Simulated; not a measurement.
Reactions of CH$_{10}$BNSi$_{2}$, SMILES `CB(N)[SiH2][SiH3]`.

Program: an electronic-structure code. Geometries: PBE0-D4/def2-TZVP. ΔE: electronic, gas phase. CBS: MP2 limit from def2 TZ/QZ plus the TZ coupled-cluster correction, frozen cores. This one scheme is used for every species. Functionals use def2-TZVPP. Triplets are unrestricted, without spin–orbit coupling. For Ge outer-core shells are correlated without core-valence functions, which leaves a few kJ/mol of doubt a bond. Scalar relativity is left out up to krypton. One conformer a species, not always the lowest.

| reaction | ωB97M-V (kJ/mol) | PBE0-D4 (kJ/mol) | ωB97X-V (kJ/mol) | CCSD/CBS(def2) (kJ/mol) | CCSD(T)/CBS(def2) (kJ/mol) |
| --- | --- | --- | --- | --- | --- |
| `CB(N)[SiH2][SiH3]` + `OC(O)(O)F` → `OC(O)(F)O[SiH3]` + `CB(N)[SiH3]` | -81 | -59 | -77 | -81 | -78 |
| `CB(N)[SiH2][SiH3]` → `NB[SiH2][SiH3]` + `[CH2]` (triplet) | 483 | 480 | 489 | 468 | 480 |
| `CB(N)[SiH2][SiH3]` + `CCSS` → `CCSS[SiH3]` + `CB(N)[SiH3]` | -52 | -42 | -47 | -50 | -51 |
| `CB(N)[SiH2][SiH3]` + silanol → `CB(N)O[SiH3]` + disilane | -134 | -121 | -132 | -134 | -130 |
| `CB(N)[SiH2][SiH3]` → `CB(N)[SiH3]` + `[SiH2]` | 236 | 265 | 255 | 238 | 244 |
| `CB(N)[SiH2][SiH3]` + H₂O → `CB(O)[SiH2][SiH3]` + NH₃ | -1 | 2 | -2 | 2 | 2 |
| `CB(N)[SiH2][SiH3]` + `O[SiH2]S[SiH3]` → `CO[SiH2]S[SiH3]` + `NB[SiH2][SiH3]` | 98 | 100 | 93 | 99 | 100 |
| `CB(N)[SiH2][SiH3]` + `C[O][Zn][OH]` → `C[O][Zn][O][SiH3]` + `CB(N)[SiH3]` | -101 | -80 | -98 | -104 | -99 |
| `CB(N)[SiH2][SiH3]` + `[F][GeH3]` → `[F][GeH2][SiH2][SiH3]` + `CBN` | -32 | -31 | -30 | -33 | -32 |
| `CB(N)[SiH2][SiH3]` + H₂ → `NB[SiH2][SiH3]` + CH₄ | -24 | -22 | -26 | -27 | -23 |

Largest T1 diagnostic: 0.017, for `C[O][Zn][OH]`.

Wall times of runs on species here (2 to 15 atoms): PBE0-D4/def2-TZVPP single point (24 runs), 0.05 to 12 s each on 2 to 4 threads, plus one NVIDIA H100 GPU for one of the runs; PBE0-D4/def2-TZVP vibrational analysis (18 runs), 0.15 s to 9.5 min each on 2 to 4 threads, plus one NVIDIA H100 GPU for one of the runs. They ran on various AMD EPYC, Arm Neoverse and Intel Xeon processors (where recorded). Some hosts and some GPUs were shared, so the times are rough. The program was a development build.
